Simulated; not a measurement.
The numbers below are computed, except where a source is named.
Correlation energies from several functionals, in hartree. Species: Hg2+ [Xe] 4f14 5d10; At2+ [Hg] 6p3; Ac3+ [Rn]; Bi [Hg] 6p3. Level of theory: non-relativistic Kohn-Sham, exchange-only LDA, spin-polarised, spherical densities, point nucleus (a radial shooting solver on a logarithmic mesh with Libxc functionals). Every spin shell is full or empty, so the densities are truly spherical. Functionals are evaluated on that one density, not self-consistently.

| functional | Hg2+ | At2+ | Ac3+ | Bi |
|---|---|---|---|---|
| PW92 | -8.2402 | -8.7612 | -9.1849 | -8.6243 |
| VWN5 | -8.2739 | -8.7969 | -9.2211 | -8.6596 |
| Wigner | -4.2431 | -4.4374 | -4.6731 | -4.4144 |
| P86 | -5.4447 | -5.8001 | -6.0948 | -5.7179 |
| PW91 | -5.2063 | -5.5393 | -5.8187 | -5.4563 |
| AM05 | -7.7684 | -8.2675 | -8.6705 | -8.1329 |
| TPSS | -4.8511 | -5.1571 | -5.4207 | -5.0824 |
| revTPSS | -4.8897 | -5.1989 | -5.4635 | -5.1261 |
| SCAN | -4.8763 | -5.1921 | -5.4479 | -5.1217 |
| r2SCAN | -4.8895 | -5.2106 | -5.4692 | -5.1394 |
| Tao-Mo | -4.7460 | -5.0480 | -5.3068 | -4.9721 |

Time and hardware: 4 timed runs behind this took 0.37 to 0.45 s of wall time each, on one thread of Arm Neoverse N1. The hosts were shared with other jobs.
